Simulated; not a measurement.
Task: Neutral tennessine, configuration [Rn] 5f14 6d10 7s2 7p5 (a chosen configuration; the ground configuration is not known). Method: Dirac Kohn-Sham, BLYP, spin-unpolarised, spherical densities, point nucleus; open shells are shared between the two j in proportion to 2j + 1; computed with a radial shooting solver on a logarithmic mesh with Libxc functionals.

Spin-orbit splittings of the eigenvalues, e(l+1/2) - e(l-1/2), with zeta = 2 splitting/(2l+1) and mean radii in bohr:

| shell | occ. | splitting (eV) | zeta (eV) | <r> j=l-1/2 | <r> j=l+1/2 |
|---|---|---|---|---|---|
| 2p | 6 | 14190 | 9457 | 0.02787 | 0.04239 |
| 3p | 6 | 3464 | 2309 | 0.09002 | 0.1159 |
| 3d | 10 | 547.2 | 218.9 | 0.09854 | 0.1053 |
| 4p | 6 | 1002 | 668.0 | 0.2056 | 0.2523 |
| 4d | 10 | 150.8 | 60.34 | 0.2432 | 0.2550 |
| 4f | 14 | 45.02 | 12.86 | 0.2338 | 0.2393 |
| 5p | 6 | ? | ? | 0.4182 | 0.5074 |
| 5d | 10 | 39.87 | 15.95 | 0.5310 | 0.5559 |
| 5f | 14 | 9.129 | 2.608 | 0.6205 | 0.6350 |
| 6p | 6 | 69.33 | 46.22 | 0.8655 | 1.082 |
| 6d | 10 | 6.227 | 2.491 | 1.310 | 1.398 |
| 7p | 5 | 7.779 | 5.186 | 2.204 | 3.177 |

Estimate the 5p splitting.

Result: 296.6 eV (zeta = 197.7 eV).

Run time: the calculation behind this took 4 s of wall time on one thread (processor not recorded).
